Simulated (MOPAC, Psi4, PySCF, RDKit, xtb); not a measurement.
Two geometries of SMILES B/C=C\B(O)O (C₂H₆B₂O₂), relaxed at B3LYP-D3(BJ)/def2-SVP with one dihedral held; other torsions can differ between them too.

Structure A

```
12

B      1.6136    -0.5449    -0.9726
C      1.2713     0.6218    -0.0259
C      1.1017     0.5614     1.3238
B      1.1787    -0.6813     2.3046
O      1.2592    -1.9857     1.9307
O      1.1449    -0.3770     3.6317
H      1.7382    -0.3600    -2.1578
H      1.7875    -1.6823    -0.5935
H      1.1663     1.6153    -0.4840
H      0.8834     1.5084     1.8394
H      1.3033    -2.0951     0.9705
H      1.2022    -1.1699     4.1826
```

Structure B

```
12

B      1.5403    -0.6908    -0.7774
C      1.3309     0.6111     0.0204
C      0.1805     1.3279     0.0813
B     -1.1029     1.0962    -0.8023
O     -1.1448     0.2883    -1.9033
O     -2.2394     1.7488    -0.4334
H      1.4046    -0.7600    -1.9819
H      1.9529    -1.6790    -0.2206
H      2.1139     0.8518     0.7575
H      0.1138     2.1305     0.8281
H     -0.2894    -0.0917    -2.1474
H     -2.9763     1.5475    -1.0264
```

Task: Which is lower in energy at the level DF-MP2 (frozen core)/cc-pVTZ // B3LYP-D3(BJ)/def2-SVP (Psi4 1.11), and by how much?

Result: A is lower, by 10.05 kJ/mol (dihedral H7–B1–C2–C3: 180° in A, 60° in B).

E(B) − E(A) in kJ/mol at the other levels, on the same two geometries: PBE/def2-TZVP // B3LYP-D3(BJ)/def2-SVP (Psi4) 8.66; PBE-D3(BJ)/def2-TZVP // B3LYP-D3(BJ)/def2-SVP (Psi4) 8.43; r2SCAN/def2-TZVP // B3LYP-D3(BJ)/def2-SVP (Psi4) 7.82; HF/cc-pVTZ // B3LYP-D3(BJ)/def2-SVP (Psi4) 11.19; UFF // B3LYP-D3(BJ)/def2-SVP (RDKit) -35.12; PM3, restricted, heats of formation // B3LYP-D3(BJ)/def2-SVP (MOPAC) -4.62; AM1, restricted, heats of formation // B3LYP-D3(BJ)/def2-SVP (MOPAC) -0.87; GFN1-xTB // B3LYP-D3(BJ)/def2-SVP (xtb) 3.22; restricted B3LYP/6-31G*, spherical d, density fitting // B3LYP-D3(BJ)/def2-SVP (PySCF) 11.87; restricted Hartree-Fock/STO-3G // B3LYP-D3(BJ)/def2-SVP (PySCF) 13.24; restricted Hartree-Fock/LANL2DZ // B3LYP-D3(BJ)/def2-SVP (PySCF) 13.01; restricted Hartree-Fock/3-21G // B3LYP-D3(BJ)/def2-SVP (PySCF) 10.94.
